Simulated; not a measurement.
Reactions of ClFH2NOV, SMILES `[NH2][V](=[O])([F])[Cl]`.

Isolated molecules relaxed with PBE0-D4/def2-TZVP; ΔE leaves out vibrations. CCSD(T)/CBS is the MP2 limit (def2-TZVPP, def2-QZVPP) plus CCSD(T) − MP2 in def2-TZVPP, frozen cores. This one scheme is used for every species. DFT in def2-TZVPP. For V outer-core shells are correlated without core-valence functions, which leaves a few kJ/mol of doubt a bond. Scalar relativity is left out up to krypton. One conformer a species, not always the lowest.

| reaction | CCSD(T)/CBS(def2) (kJ/mol) |
| --- | --- |
| `[NH2][V](=[O])([F])[Cl]` + CH₄ → `[CH3][V](=[O])([F])[Cl]` + NH₃ | 94 |
| `[NH2][V](=[O])([F])[Cl]` + CH₄ → `[CH3][V]([NH2])(=[O])[F]` + HCl | 144 |
| `[NH2][V](=[O])([F])[Cl]` + H₂O → `[NH2][V](=[O])([OH])[Cl]` + H–F | 34 |
| `[NH2][V](=[O])([F])[Cl]` + H–F → `[O]=[V]([F])([F])[Cl]` + NH₃ | -26 |
| `[NH2][V](=[O])([F])[Cl]` + `C=C(F)Cl` → `[O]=[V]([F])([F])[Cl]` + `C=C(N)Cl` | ? |
| `[NH2][V](=[O])([F])[Cl]` + HCl → `[NH2][V](=[O])([Cl])[Cl]` + H–F | ? |

Q: Fill in the missing values. (Estimate.)

A: Computed: `[NH2][V](=[O])([F])[Cl]` + `C=C(F)Cl` → `[O]=[V]([F])([F])[Cl]` + `C=C(N)Cl`: -65.2 kJ/mol; `[NH2][V](=[O])([F])[Cl]` + HCl → `[NH2][V](=[O])([Cl])[Cl]` + H–F: -7.2 kJ/mol.

Largest T1 diagnostic: 0.033, for `[NH2][V](=[O])([OH])[Cl]`, so its coupled-cluster energy is less sure.

Wall-clock times of runs on species here (2 to 10 atoms): CCSD(T)/def2-QZVPP single point (5 runs), 0.75 to 10 s each on 2 threads; PBE0-D4/def2-TZVP vibrational analysis (13 runs), 0.8 s to 4.2 min each on 2 to 4 threads. They ran on various AMD EPYC, Arm Neoverse and Intel Xeon processors (where recorded). Some hosts were shared, so the times are rough. The program was a development build.
